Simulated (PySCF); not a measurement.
# NMR parameters of GeH2Me(NHtBu)

GeH2Me(NHtBu), C5H15GeN, point group C1.

Cartesian coordinates in Å; atom numbers follow the order of the lines, from 1:
```xyz
22

Ge    0.249    1.812    0.545
H    -0.271    1.897    1.995
H     1.801    1.795    0.603
C    -0.358    3.337   -0.503
H    -0.051    4.278   -0.023
H    -1.455    3.330   -0.588
H     0.075    3.309   -1.514
N    -0.472    0.328   -0.269
C    -0.062   -1.052   -0.018
C     0.067   -1.265    1.489
C    -1.157   -1.970   -0.566
C     1.272   -1.381   -0.701
H    -0.645    0.484   -1.259
H     0.323   -2.312    1.712
H     0.864   -0.636    1.918
H    -0.876   -1.018    1.998
H    -2.117   -1.752   -0.077
H    -0.909   -3.031   -0.407
H    -1.285   -1.816   -1.651
H     2.075   -0.727   -0.324
H     1.196   -1.228   -1.789
H     1.574   -2.426   -0.527
```

GIAO calculations in PySCF on the PBE0-D3(BJ)/def2-SVP structure: isolated species, non-relativistic, equivalent atoms averaged; basis pcSseg-1 (pcSseg-2 on Ge).

(1) Give the isotropic shieldings (ppm) with B3LYP, PBE, PBE0.

(2) And the chemical shifts, against references computed in the same way?

(3) Which part of the shielding of Ge1 depends on the functional?

(4) What couplings does PBE/pcJ-1 (pcSseg-1 on Ge) (spin–dipole term only in couplings to heteroatoms) give?

## Answers

(1) 
```tsv
atoms	environment	B3LYP	PBE	PBE0
Ge1	germanium bonded to C, N, 2 H	1388	1366	1426
N8	nitrogen bonded to C, Ge, H	195.7	192.9	203.7
C9	carbon bonded to 3 C, N	127.6	127.2	134.7
C10/C11/C12	carbon bonded to C, 3 H	145.0	145.9	150.8
C4	carbon bonded to Ge, 3 H	184.4	185.3	190.2
H2/H3	hydrogen on a germanium bonded to C, N	26.51	26.04	26.38
H14/H15/H16/H17/H18/H19/H20/H21/H22	hydrogen on a carbon bonded to C	30.22	29.99	30.11
H5/H6/H7	hydrogen on a carbon bonded to Ge	31.04	30.83	30.93
H13	hydrogen on a nitrogen bonded to C, Ge	31.97	31.67	31.86
HOMO–LUMO gap (eV)	–	6.86	5.15	7.35
```

(2) 
| atoms | nucleus, reference | B3LYP | PBE | PBE0 |
| --- | --- | --- | --- | --- |
| N8 | $^{15}$N, NH3 | 67.8 | 72.1 | 62.0 |
| C9 | $^{13}$C, TMS | 51.6 | 52.8 | 49.7 |
| C10/C11/C12 | $^{13}$C, TMS | 34.2 | 34.1 | 33.7 |
| C4 | $^{13}$C, TMS | -5.1 | -5.3 | -5.7 |
| H2/H3 | $^{1}$H, TMS | 4.87 | 5.15 | 4.89 |
| H14/H15/H16/H17/H18/H19/H20/H21/H22 | $^{1}$H, TMS | 1.17 | 1.20 | 1.15 |
| H5/H6/H7 | $^{1}$H, TMS | 0.34 | 0.37 | 0.33 |
| H13 | $^{1}$H, TMS | -0.59 | -0.47 | -0.59 |

(3) Diamagnetic: B3LYP 2760, PBE 2761, PBE0 2761 ppm; paramagnetic: B3LYP -1372, PBE -1395, PBE0 -1335 ppm. The diamagnetic part, set mainly by inner electrons, hardly moves; the paramagnetic part goes with low-lying magnetically allowed excitations and carries the spread.

(4) $^{1}J$(C4,H5) = 124.2, $^{1}J$(C10,H14) = 120.5, $^{1}J$(N8,H13) = -67.8, $^{1}J$(C9,C10) = 32.1, $^{1}J$(N8,C9) = -3.3, $^{2}J$(H2,H3) = 24.5, $^{2}J$(H14,H15) = -11.8, $^{2}J$(H5,H6) = -11.8, $^{2}J$(H2,C4) = 7.6, $^{2}J$(H2,N8) = -4.5, $^{2}J$(C10,C11) = 3.6, $^{2}J$(C9,H14) = -2.7, $^{2}J$(N8,C10) = -2.2, $^{3}J$(C10,H17) = 4.4 Hz (averaged over equivalent pairs; isotopes $^{13}$C, $^{1}$H, $^{15}$N).

Relativistic effects, spin–orbit coupling among them, are left out; they matter for Ge and for the light atoms bonded to it. Experimental scales use liquid or dissolved standards, which lie at an offset from isolated NH3 (liquid NH3: subtract about 20 ppm).

Wall time of the runs with 22 atoms in the input: B3LYP/pcSseg-1 Ge:pcSseg-2 NMR shielding, 21 s; PBE/pcSseg-1 Ge:pcSseg-2 NMR shielding, 26 s; PBE0/pcSseg-1 Ge:pcSseg-2 NMR shielding, 32 s; PBE/pcJ-1 Ge:pcSseg-1 indirect spin-spin coupling, 37 s. They ran on 2 threads of Intel Xeon 6975P-C. The times give a sense of scale, and aren't a controlled comparison. The hosts were shared with other jobs, which can slow a run.
